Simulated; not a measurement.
Reactions of CH4BBrS (`CB(S)Br`).

Calculated with an electronic-structure code (gas phase, PBE0-D4/def2-TZVP geometries, no zero-point term in ΔE). CCSD(T)/CBS is the MP2 limit (def2-TZVPP, def2-QZVPP) plus CCSD(T) − MP2 in def2-TZVPP, frozen cores. This one scheme is used for every species. Functionals use def2-TZVPP. For Br outer-core shells are correlated without core-valence functions, which leaves a few kJ/mol of doubt a bond. Scalar relativity is left out up to krypton. Each species was taken in one conformer, which may not be the lowest. Close contacts that the SMILES don't draw, and that count in the energies: Br···B 2.28 Å in `BC(F)Br`.

```json
{"reaction": "`CB(S)Br` + H₂S → `SB(S)Br` + CH₄", "r2SCAN-D4 (kJ/mol)": "-66", "CCSD(T)/CBS(def2) (kJ/mol)": "-61"}
{"reaction": "`CB(S)Br` + HCl → `CB(Cl)Br` + H₂S", "r2SCAN-D4 (kJ/mol)": "-7", "CCSD(T)/CBS(def2) (kJ/mol)": "-6"}
{"reaction": "`CB(S)Br` + `BC(F)[SiH3]` → `CB([SiH3])S` + `BC(F)Br`", "r2SCAN-D4 (kJ/mol)": "108", "CCSD(T)/CBS(def2) (kJ/mol)": "117"}
{"reaction": "`CB(S)Br` + `CC(N)F` → `CB(S)C(N)F` + `CBr`", "r2SCAN-D4 (kJ/mol)": "118", "CCSD(T)/CBS(def2) (kJ/mol)": "121"}
{"reaction": "`CB(S)Br` + `ClCCCl` → `CB(S)CCl` + `ClCBr`", "r2SCAN-D4 (kJ/mol)": "108", "CCSD(T)/CBS(def2) (kJ/mol)": "111"}
```

Largest T1 diagnostic: 0.014, for `CB([SiH3])S`.

Wall-clock times of runs on species here: PBE0-D4/def2-TZVP vibrational analysis (12 runs), 1.5 s to 3.1 min each. They ran on 2 to 4 threads of various AMD EPYC and Arm Neoverse processors (where recorded), plus one NVIDIA H100 GPU for one of the runs. Some shared hosts and GPUs; development build.
